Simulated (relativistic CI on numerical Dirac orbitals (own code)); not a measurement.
## Electric-dipole lines of Rn61+

Method of calculation: Dirac-Coulomb-Breit CI, separate exchange-only KLI orbitals for each configuration, QED by a radiative potential, unscaled Slater integrals (own radial code, finite nucleus).

CI space (outside the closed core [Ne]): 3s2 3p6 3d7, 3s2 3p5 3d8, 3s2 3p4 3d9, 3s 3p6 3d8, 3p6 3d9, 3s 3p5 3d9, 3s2 3p6 3d6 4s, 3s2 3p6 3d6 4p, 3s2 3p4 3d8 4s, 3s2 3p6 3d6 4d, 3s2 3p4 3d8 4p, 3s2 3p5 3d7 4s, 3s2 3p6 3d6 4f, 3s2 3p5 3d7 4p, 3s2 3p6 3d5 4s2, 3s 3p6 3d7 4s. Levels of other configurations are missing.

```csv
λ vac (nm),Lower,Upper,A (s⁻¹),log gf,S velocity/length
0.44922,3s2 3p6 3d7 2D_5/2 [3],3s2 3p6 3d6 4p 2F°_7/2 [192],1.40e+13,-0.47,0.97
0.44988,3s2 3p6 3d7 4F_9/2 [1],3s2 3p6 3d6 4p 2H°_11/2 [166],1.93e+13,-0.15,0.96
0.45017,3s2 3p6 3d7 4F_9/2 [1],3s2 3p6 3d6 4p 4F°_9/2 [165],1.58e+13,-0.32,0.98
0.45141,3s2 3p6 3d7 4F_9/2 [1],3s2 3p6 3d6 4p 4D°_7/2 [160],1.37e+13,-0.47,0.99
1.0829,3s2 3p5 3d8 2G°_7/2 [45],3s2 3p4 3d9 2D_5/2 [105],1.75e+13,0.27,0.92
1.0848,3s2 3p6 3d7 4F_5/2 [13],3s2 3p5 3d8 2D°_5/2 [70],6.89e+12,-0.14,0.87
1.0881,3s2 3p6 3d7 2H_9/2 [15],3s2 3p5 3d8 2F°_7/2 [71],1.25e+13,0.25,0.83
1.0952,3s2 3p5 3d8 2G°_9/2 [40],3s2 3p4 3d9 2F_7/2 [97],1.44e+13,0.32,0.90
1.0979,3s2 3p6 3d7 2G_7/2 [17],3s2 3p5 3d8 2D°_5/2 [70],1.10e+13,0.08,0.83
1.0987,3s2 3p6 3d7 4F_9/2 [5],3s2 3p5 3d8 2G°_9/2 [56],5.18e+12,-0.03,0.87
1.1010,3s2 3p6 3d7 4P_3/2 [6],3s2 3p5 3d8 2P°_3/2 [57],5.99e+12,-0.36,0.88
1.1031,3s2 3p6 3d7 4F_7/2 [4],3s2 3p5 3d8 4D°_7/2 [55],4.93e+12,-0.14,0.86
1.1042,3s2 3p6 3d7 2D_3/2 [19],3s2 3p5 3d8 2D°_3/2 [75],1.71e+13,0.10,0.90
1.1060,3s2 3p5 3d8 2H°_11/2 [35],3s2 3p4 3d9 2G_9/2 [92],1.66e+13,0.48,0.89
1.1086,3s2 3p6 3d7 2H_11/2 [9],3s2 3p5 3d8 2G°_9/2 [56],1.31e+13,0.38,0.82
1.1093,3s2 3p6 3d7 2F_7/2 [10],3s2 3p5 3d8 2F°_5/2 [58],1.05e+13,0.07,0.84
1.1106,3s2 3p6 3d7 4F_9/2 [5],3s2 3p5 3d8 4D°_7/2 [55],5.18e+12,-0.12,0.83
1.1185,3s2 3p6 3d7 4P_5/2 [7],3s2 3p5 3d8 4D°_7/2 [55],5.78e+12,-0.06,0.93
1.1217,3s2 3p6 3d7 2H_9/2 [15],3s2 3p5 3d8 2H°_9/2 [69],6.95e+12,0.12,0.85
1.1221,3s2 3p6 3d7 2D_5/2 [18],3s2 3p5 3d8 2F°_7/2 [71],5.69e+12,-0.07,0.99
1.2403,3s2 3p4 3d9 4F_9/2 [50],3s 3p5 3d9 2F°_7/2 [111],1.21e+13,0.35,0.92
1.2500,3s2 3p5 3d8 2F°_7/2 [22],3s 3p6 3d8 4P_5/2 [77],8.16e+12,0.06,0.96
1.2514,3s2 3p5 3d8 4G°_11/2 [20],3s 3p6 3d8 4F_9/2 [74],1.08e+13,0.41,0.92
1.2566,3s2 3p5 3d8 4G°_9/2 [29],3s 3p6 3d8 4F_7/2 [81],9.17e+12,0.24,0.92
1.2667,3s2 3p5 3d8 2H°_11/2 [35],3s 3p6 3d8 2G_9/2 [84],6.97e+12,0.22,0.89
1.2817,3s2 3p5 3d8 4F°_9/2 [23],3s 3p6 3d8 4F_9/2 [74],4.55e+12,0.05,1.01
2.0225,3s2 3p6 3d7 4F_9/2 [1],3s2 3p5 3d8 4D°_7/2 [25],3.83e+12,0.27,0.73
2.0240,3s2 3p5 3d8 2G°_9/2 [56],3s2 3p4 3d9 2F_7/2 [97],4.50e+12,0.34,0.86
2.0396,3s2 3p6 3d7 4F_7/2 [4],3s2 3p5 3d8 4D°_5/2 [37],2.01e+12,-0.12,0.74
2.0467,3s2 3p6 3d7 4F_9/2 [5],3s2 3p5 3d8 2G°_7/2 [38],3.16e+12,0.20,0.72
2.0606,3s2 3p6 3d7 2D_5/2 [3],3s2 3p5 3d8 2P°_3/2 [28],2.77e+12,-0.15,0.78
2.0682,3s2 3p6 3d7 4P_5/2 [7],3s2 3p5 3d8 4S°_3/2 [39],3.12e+12,-0.10,0.79
2.0704,3s2 3p6 3d7 2H_11/2 [9],3s2 3p5 3d8 2G°_9/2 [40],2.93e+12,0.27,0.70
2.0732,3s2 3p5 3d8 4D°_7/2 [25],3s2 3p4 3d9 2D_5/2 [54],4.54e+12,0.24,0.88
2.0987,3s2 3p6 3d7 2D_5/2 [3],3s2 3p5 3d8 2D°_5/2 [27],1.93e+12,-0.12,0.83
2.1198,3s2 3p6 3d7 2H_9/2 [15],3s2 3p5 3d8 2G°_7/2 [45],2.01e+12,0.03,0.70
2.1327,3s2 3p5 3d8 4F°_9/2 [23],3s2 3p4 3d9 4F_9/2 [50],1.93e+12,0.12,0.93
2.1336,3s2 3p6 3d7 4F_9/2 [1],3s2 3p5 3d8 4F°_9/2 [23],1.90e+12,0.11,0.78
2.1367,3s2 3p6 3d7 2P_3/2 [2],3s2 3p5 3d8 2P°_1/2 [24],2.37e+12,-0.49,0.74
2.1561,3s2 3p6 3d7 2H_11/2 [9],3s2 3p5 3d8 2H°_11/2 [35],8.06e+11,-0.17,0.73
2.1584,3s2 3p6 3d7 4F_7/2 [4],3s2 3p5 3d8 4F°_7/2 [30],8.50e+11,-0.32,0.77
2.1590,3s2 3p5 3d8 2G°_9/2 [40],3s2 3p4 3d9 2F_7/2 [61],2.83e+12,0.20,0.83
2.1739,3s2 3p6 3d7 2F_7/2 [10],3s2 3p5 3d8 2G°_7/2 [36],1.35e+12,-0.12,0.77
2.2140,3s2 3p6 3d7 4F_9/2 [5],3s2 3p5 3d8 4G°_9/2 [29],5.45e+11,-0.40,0.77
2.2287,3s2 3p6 3d7 2P_3/2 [2],3s2 3p5 3d8 2D°_5/2 [21],6.83e+11,-0.52,0.80
```

Terms are leading LS components. Brackets give the number of a level in order of energy, since labels repeat. The list gives strong lines, with weight on those to low levels, among the lowest 200 of 2750 levels, so that lines to higher ones, which can be the strongest, are missing. Levels whose partners in the same complex of configurations lie outside the list can be far off, and so can their lines. Rates are taken at the computed energies, electric ones in the length gauge. A velocity-to-length ratio far from 1 marks an uncertain rate.

At this charge energies of transitions that change n are usually good to better than 1 %, and those within a shell (Δn = 0) to a few per cent.

LS names give the leading component of a level, which can be under half, so a name can repeat, a term be missing and a line seem to break the LS rules.

Timing: the calculation behind this took 1.5 s (wall time) on one thread (processor not recorded).
